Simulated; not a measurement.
A structure drawn as `CC[N](C)[Ti]([Cl])([Cl])[N](C)CC`, with this starting geometry:

```xyz
27

C     2.0680   -0.7388   -1.1565
C     2.1600   -0.8522    0.3197
N     0.8159   -0.8181    0.8483
C     0.8501   -1.2529    2.3555
Ti    0.0912    1.0934    0.7950
Cl    1.7991    2.6443    0.2938
Cl   -0.7640    1.7137    2.9183
N    -1.4483    1.2584   -0.5138
C    -1.0235    2.1240   -1.6453
C    -1.8405   -0.0586   -0.9930
C    -2.5983   -0.7811    0.0961
H     3.1307   -0.7254   -1.5783
H     1.5386   -1.4845   -1.6756
H     1.6468    0.3091   -1.4686
H     2.6435   -1.8293    0.5429
H     2.7831   -0.0044    0.7873
H     1.2413   -2.2462    2.4173
H     1.4722   -0.4920    2.8783
H    -0.2046   -1.1942    2.7018
H    -0.6920    3.1258   -1.3144
H    -0.1266    1.6237   -2.2047
H    -1.8459    2.2029   -2.3969
H    -2.4332   -0.0404   -1.8888
H    -0.8939   -0.6399   -1.2644
H    -3.5506   -0.2900    0.3523
H    -1.9504   -0.8204    1.0214
H    -2.8687   -1.8269   -0.2276
```

Charge 0, multiplicity 1.

Question: Relax it with the program at PBE-D4/def2-SVP and then PBE0-D4/def2-TZVP. Is the drawn bonding still there?

Answer: Yes, every drawn bond is still there and no new one forms.

Question: Give the relaxed structure. (Best estimate.)

Answer: Computed: 
Z-matrix (Å, degrees):
```
Ti
C 1 2.781
Cl 1 2.231 2 138.5
N 1 1.858 2 104.2 3 137.6
N 1 1.859 2 28.6 3 35.8
Cl 1 2.245 2 86.4 3 -114.5
C 1 3.058 2 48.2 3 35.6
C 1 2.695 2 129.1 3 158.0
H 2 1.097 1 121.3 3 48.3
H 2 1.097 1 127.5 3 -110.0
H 2 1.092 1 73.9 3 149.3
C 4 1.443 1 140.0 2 -34.0
C 7 1.512 1 89.6 2 177.9
H 7 1.101 1 120.6 2 65.3
H 7 1.100 1 119.8 2 -69.6
H 8 1.097 1 124.0 2 -124.4
H 8 1.095 1 70.7 2 137.4
H 8 1.097 1 125.4 2 39.7
C 12 1.510 4 115.0 1 0.8
H 12 1.101 4 108.3 1 -121.9
H 12 1.101 4 108.5 1 123.8
H 13 1.093 7 111.6 1 -57.6
H 13 1.092 7 109.3 1 -176.9
H 13 1.090 7 111.8 1 63.1
H 19 1.091 12 111.4 4 -59.6
H 19 1.091 12 111.4 4 61.5
H 19 1.092 12 109.4 4 -179.1
```
No frequency check was run.

Atoms count as bonded under 1.1 times the sum of their covalent radii (H–H under 0.85 Å, pairs among N, O and F under 1.55 Å), and a drawn bond as lost past 1.3 times.

Wall-clock times of runs on this molecule (27 atoms): PBE0-D4/def2-SVP single point, 4.2 s on 11 threads; PBE0-D4/def2-TZVP relaxation, 44 s on one NVIDIA H100 GPU, with 11 threads. The processor was AMD EPYC 7R13. The hosts were shared, so the times are rough. The program was a development build.
